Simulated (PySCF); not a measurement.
## Working out the ionisation energy of Po

Po [Xe] 4f14 5d10 6s2 6p4 (3P) → Po+ [Xe] 4f14 5d10 6s2 6p3 (4S). Calculation: PySCF 2.14, in ANO-RCC-VTZP; scalar relativity by spin-free X2C-1e. Frozen: [Xe] 4f14 5d10. Energies in hartree (1 hartree = 27.21139 eV):

```json
{"part": "UHF", "Po (lower)": "-22190.625063", "Po+ (upper)": "-22190.356948"}
{"part": "CCSD correlation", "Po (lower)": "-0.090910", "Po+ (upper)": "-0.062297"}
{"part": "(T)", "Po (lower)": "-0.002637", "Po+ (upper)": "-0.001603"}
```

Question: What does Hartree-Fock give?

Answer: (-22190.356948) − (-22190.625063) = 0.268115 hartree = 7.296 eV.

Question: What do CCSD and CCSD(T) give?

Answer: The CCSD correlation energies differ by 0.028613 hartree = 0.779 eV and the triples by 0.001034 hartree = 0.028 eV, so CCSD gives 8.075 eV and CCSD(T) 8.103 eV.

Reference: 8.418 eV (measured; NIST Atomic Spectra Database, ionization energies), between the lowest levels; spin-orbit coupling is absent from the calculation.

What remains against the reference includes basis incompleteness, the frozen core and higher excitations.
